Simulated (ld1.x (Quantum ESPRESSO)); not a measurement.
# Configuration tests for neptunium (Np) (TM semilocal)

```
Element                 : Np (Z = 93)
Generator               : ld1.x (Quantum ESPRESSO) 7.5
Type                    : norm-conserving Troullier–Martins (semilocal form)
Functional              : PBE
Relativity              : scalar-relativistic
Frozen core             : [Xe] 4f14 5d10
Valence charge          : 15
Reference configuration : 5f4 6s2 6p6 6d1 7s2 7p0
Partial waves           : 6s (bound): rc 1.55 bohr; 6p (bound): rc 2.10 bohr; 6d (bound): rc 4.20 bohr; 5f (bound): rc 1.80 bohr
Local potential         : the f channel
Core correction         : none
```

Occupied shells without a wave of their own: 7s. They enter only through the test configuration that unscreens the potential.

Energies are relative to the spin-unpolarised reference configuration 5f4 6s2 6p6 6d1 7s2 7p0; without spin polarisation the order of configurations can differ from experiment.

Give the all-electron excitation energy and the error of the potential for: 5f4 6s2 6p6 6d1 7s1 7p0; 5f4 6s2 6p6 6d1 7s0 7p0; 5f4 6s2 6p6 6d0 7s0 7p0; 5f4 6s2 6p6 6d2 7s1 7p0; 5f4 6s2 6p6 6d2 7s0 7p0; 5f3 6s2 6p6 6d2 7s2 7p0; 5f3 6s2 6p6 6d2 7s1 7p0.

| valence configuration | charge | ΔE all-electron (eV) | error AE − PS (meV) |
| --- | --- | --- | --- |
| 5f4 6s2 6p6 6d1 7s1 7p0 | +1 | 6.817 | -101 |
| 5f4 6s2 6p6 6d1 7s0 7p0 | +2 | 19.071 | -261 |
| 5f4 6s2 6p6 6d0 7s0 7p0 | +3 | 37.419 | -322 |
| 5f4 6s2 6p6 6d2 7s1 7p0 | 0 | 2.107 | -71 |
| 5f4 6s2 6p6 6d2 7s0 7p0 | +1 | 8.466 | -185 |
| 5f3 6s2 6p6 6d2 7s2 7p0 | 0 | 3.244 | +16 |
| 5f3 6s2 6p6 6d2 7s1 7p0 | +1 | 10.531 | -128 |

The 7s level has no wave, so the channel is fitted at the deeper level alone: the likely source of the large errors.

Time and hardware: the run behind this needed 1.9 s of wall time on one thread (processor not recorded).
